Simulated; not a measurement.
Reactions of `F[Si](F)(F)BCl`.

Gas-phase electronic energies from the program, PBE0-D4/def2-TZVP geometries. CCSD(T)/CBS is the MP2 limit (def2-TZVPP, def2-QZVPP) plus CCSD(T) − MP2 in def2-TZVPP, frozen cores. This one scheme is used for every species. One conformer a species, not always the lowest.

Question: Order these by ΔE at CCSD(T)/CBS, lowest first. (Best estimate.)
A. `F[Si](F)(F)BCl` + H₂O → `OBCl` + `F[SiH](F)F`
B. `F[Si](F)(F)BCl` + `BC#N` → `B[Si](F)(F)F` + `N#CBCl`
C. `F[Si](F)(F)BCl` + `CN[SiH3]` → `F[Si](F)(F)[SiH3]` + `CNBCl`
D. `F[Si](F)(F)BCl` + H₂S → `F[Si](F)(F)S` + `BCl`

Answer: A (-40.7 kcal/mol), C (-29.6 kcal/mol), D (-19.2 kcal/mol), B (+1.8 kcal/mol).

Largest T1 diagnostic: 0.014, for `N#CBCl`.

Wall-clock times of runs on species here: PBE0-D4/def2-TZVP vibrational analysis (13 runs), 0.8 s to 2.8 min each. They ran on 2 to 4 threads of Arm Neoverse N1 (where recorded). Some shared hosts; development build.
